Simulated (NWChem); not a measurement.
Al$_{2}$F$_{6}$; SMILES of its parts [F][Al]([F])[F].[F][Al]([F])[F]

```xyz
8

Al     0.0000     1.3885     0.0000
Al     0.0000    -1.3885     0.0000
F      0.0000     0.0000     1.1699
F      1.4556     2.1511     0.0000
F     -1.4556     2.1511     0.0000
F      0.0000     0.0000    -1.1699
F      1.4556    -2.1511     0.0000
F     -1.4556    -2.1511     0.0000
```
Atoms are numbered in this order, from 1.

Results from NWChem. Structure relaxed at the PBE0/def2-SVP level. Level B3LYP/def2-SVP: single points from the atomic guess with DIIS by default; each run changes one setting, and all converged runs end within 0.3 mHa of each other. cgmin counts macro-iterations, each dearer than a DIIS step. NWChem's automatic level shift, which a small gap switches on, acted in some of these runs.

```csv
setting,SCF iterations
defaults,7
occupation smearing of 0.005 Ha,7
core-Hamiltonian guess,19
no level shifting,7
"no DIIS, 40 % damping",17
quadratically convergent solver (cgmin),5
```
